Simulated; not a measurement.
Oligo(thienothiophene): binding per atom (eV) at several levels, gas phase, relaxed structures. Binding counts from free atoms in the multiplicity of their measured ground term, without zero-point energy. A dash marks a value that wasn't run or was left out as unsound. The structures are stationary points that may keep the symmetry of their start.

| species | state | geometry | PBE-D4/def2-SVP | r2SCAN-D4/def2-SVP | PBE0-D4/def2-SVP |
| --- | --- | --- | --- | --- | --- |
| c1cc2sc(-c3cc4sc(-c5cc6sc(-c7cc8sccc8s7)cc6s5)cc4s3)cc2s1 | singlet | r2SCAN-D4/def2-SVP | 5.61 | 5.37 | 5.44 |
| c1cc2sc(-c3cc4sc(-c5cc6sc(-c7cc8sc(-c9cc%10sccc%10s9)cc8s7)cc6s5)cc4s3)cc2s1 | singlet | r2SCAN-D4/def2-SVP | 5.64 | 5.40 | 5.47 |
| C36H14S12 | singlet | PBE-D4/def2-SVP | 5.66 | 5.41 | 5.49 |
| C42H16S14 | singlet | PBE-D4/def2-SVP | 5.68 | – | 5.50 |
| C48H18S16 | singlet | PBE-D4/def2-SVP | 5.69 | 5.44 | 5.52 |
| C60H22S20 | singlet | PBE-D4/def2-SVP | 5.70 | 5.46 | 5.53 |

(1) Estimate the rows for c1cc2sc(-c3cc4sc(-c5cc6sccc6s5)cc4s3)cc2s1 (singlet, r2SCAN-D4/def2-SVP geometry); C54H20S18 (singlet, PBE-D4/def2-SVP geometry).

(1) 
| species | state | geometry | PBE-D4/def2-SVP | r2SCAN-D4/def2-SVP | PBE0-D4/def2-SVP |
| --- | --- | --- | --- | --- | --- |
| c1cc2sc(-c3cc4sc(-c5cc6sccc6s5)cc4s3)cc2s1 | singlet | r2SCAN-D4/def2-SVP | 5.55 | – | 5.39 |
| C54H20S18 | singlet | PBE-D4/def2-SVP | 5.70 | 5.45 | 5.52 |

Timing: 68 timed runs behind this (inputs of 32 to 102 atoms) needed 6 s to 2.6 min of wall time each (median 17 s), on one NVIDIA H100 GPU, with 2 to 11 threads of AMD EPYC 7R13. The hosts and some GPUs were shared with other jobs. The program was a development build.
